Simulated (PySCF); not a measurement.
Intended: Cl (SMILES [Cl+]), charge +1, triplet, CCSD/6-31G** run with PySCF.

Here is a job for PySCF.
```python
from pyscf import gto, scf, cc

mol = gto.Mole()
mol.atom = '''
    Cl    0.00000000    0.00000000    0.00000000
'''
mol.basis = '6-31g**'
mol.charge = 1
mol.spin = 4
mol.verbose = 5
mol.build()

mf = scf.UHF(mol)
mf.kernel()

mycc = cc.CCSD(mf)
mycc.kernel()
print('E(CCSD) = %.10f' % mycc.e_tot)
mf.analyze()
```

Output, abridged:

```
PySCF version 2.14.0

[INPUT] verbose = 5
[INPUT] max_memory = 4000
[INPUT] num. atoms = 1
[INPUT] num. electrons = 16
[INPUT] charge = 1
[INPUT] spin (= nelec alpha-beta = 2S) = 4
[INPUT] symmetry False subgroup None
[INPUT] Mole.unit = angstrom
[INPUT] Symbol           X                Y                Z      unit          X                Y                Z       unit  Magmom
[...]
[INPUT] ---------------- BASIS SET ----------------
[INPUT] l, kappa, [nprim/nctr], expnt,             c_1 c_2 ...
[INPUT] Cl
[...]
                                3780.35           0.014034
                                860.474           0.069097
                                242.145           0.237452
                                77.3349           0.483034
                                26.247            0.339856
[...]
                                116.984           -0.030714
                                37.4153           -0.112528
                                13.7834           0.045016
                                5.45215           0.589353
                                2.22588           0.465206
[...]
                                1.14427           0.061589
                                0.420377          1.06018
[...]
                                116.984           0.030318
                                37.4153           0.12988
                                13.7834           0.327951
                                5.45215           0.453527
                                2.22588           0.252154
[...]
                                1.14427           0.323572
                                0.420377          0.743507
[...]
nuclear repulsion = 0
number of shells = 8
number of NR pGTOs = 51
number of NR cGTOs = 18
basis = 6-31g**
ecp = {}

******** <class 'pyscf.scf.uhf.UHF'> ********
method = UHF
initial guess = minao
damping factor = 0
level_shift factor = 0
DIIS = <class 'pyscf.scf.diis.CDIIS'>
diis_start_cycle = 1
diis_space = 8
diis_damp = 0
SCF conv_tol = 1e-09
SCF conv_tol_grad = None
SCF max_cycles = 50
direct_scf = True
direct_scf_tol = 1e-13
number electrons alpha = 10  beta = 6
Set gradient conv threshold to 3.16228e-05
E1 = -634.5257141949007  E2 = 175.29847014864112  Ecoul = 202.59913265830676  Exc = -27.300662509665642
init E= -459.22724404626
cond(S) = 12.024110498945753

  alpha mo_energy =
[-104.89281487  -10.62809257   -8.09291217   -8.09291217   -8.09291217
[...]
converged SCF energy = -458.39177983476  <S^2> = 6.0000014  2S+1 = 5.0000006
E(UCCSD) = -458.5046977482162  E_corr = -0.1129179134564281
E(CCSD) = -458.5046977482
Total Energy =                        -458.391779834759802
[...]
0 Cl 3dyz        0.00000  -0.00000  -0.00000   0.75398   0.15148
0 Cl 3dz^2      -0.00000  -0.00000   0.00000  -0.65129   0.08430
0 Cl 3dxz        0.00000  -0.00000  -0.00000  -0.04383   0.17998
0 Cl 3dx2-y2    -0.00000  -0.00000   0.00000   0.04991   0.01774
               #16       #17       #18
0 Cl 1s         -0.00000  -0.00000  -0.00000
0 Cl 2s         -0.00000   0.00000  -0.00000
0 Cl 3s         -0.00000   0.00000  -0.00000
0 Cl 4s         -0.00000   0.00000  -0.00000
0 Cl 2px        -0.00000   0.00000  -0.00000
0 Cl 2py        -0.00000   0.00000   0.00000
0 Cl 2pz         0.00000  -0.00000  -0.00000
0 Cl 3px         0.00000  -0.00000  -0.00000
0 Cl 3py        -0.00000   0.00000  -0.00000
0 Cl 3pz         0.00000  -0.00000   0.00000
0 Cl 4px         0.00000   0.00000  -0.00000
0 Cl 4py         0.00000  -0.00000   0.00000
0 Cl 4pz         0.00000   0.00000   0.00000
0 Cl 3dxy       -0.14774  -0.19486  -0.00654
0 Cl 3dyz        0.63394   0.06459  -0.05022
0 Cl 3dz^2       0.75333   0.02755   0.02095
0 Cl 3dxz       -0.09294   0.97781  -0.03073
0 Cl 3dx2-y2     0.01225   0.03150   0.99802

To work with the spin densities directly, `use mulliken_meta_spin()` only printing them here.

 ** Mulliken spin pop alpha/beta on meta-lowdin orthogonal AOs **
 ** Mulliken Spin Density (per AO)  **
spin_pop of  0 Cl 1s        0.00000
spin_pop of  0 Cl 2s        0.00001
spin_pop of  0 Cl 3s        0.00292
spin_pop of  0 Cl 4s        0.99706
spin_pop of  0 Cl 2px       0.00001
spin_pop of  0 Cl 2py       0.00001
spin_pop of  0 Cl 2pz       0.00001
spin_pop of  0 Cl 3px       0.97923
spin_pop of  0 Cl 3py       0.97923
spin_pop of  0 Cl 3pz       0.97923
spin_pop of  0 Cl 4px       0.02077
spin_pop of  0 Cl 4py       0.02077
spin_pop of  0 Cl 4pz       0.02077
spin_pop of  0 Cl 3dxy     -0.00000
spin_pop of  0 Cl 3dyz     -0.00000
spin_pop of  0 Cl 3dz^2    -0.00000
spin_pop of  0 Cl 3dxz      0.00000
spin_pop of  0 Cl 3dx2-y2    0.00000
 ** Mulliken Spin Density (per atom)  **
spin density of  0 Cl =      4.00000
 ** Mulliken pop alpha/beta on meta-lowdin orthogonal AOs **
 ** Mulliken pop       alpha | beta **
[...]
In total            10.00000 | 6.00000
 ** Mulliken atomic charges   ( Nelec_alpha | Nelec_beta ) **
charge of  0Cl =      1.00000  (    10.00000      6.00000 )

WARN: System has nonzero charge 1; the dipole moment is origin-dependent.
Location of origin: [0. 0. 0.]

Dipole moment(X, Y, Z, Debye):  0.00000,  0.00000, -0.00000
```

Why isn't this the intended calculation, and what should change?

The spin was typed as 4, another state of the same parity. The run ends without an error, but with the wrong result: -458.50470 Eh against -459.12118 Eh for the correct input (386.8 kcal/mol). Signs: electrons (alpha, beta) 10, 6 in place of 9, 7; <S^2> 6.00 in place of 2.01. Mend: spin=2.
```diff
 mol.charge = 1
-mol.spin = 4
+mol.spin = 2
 mol.build()
```
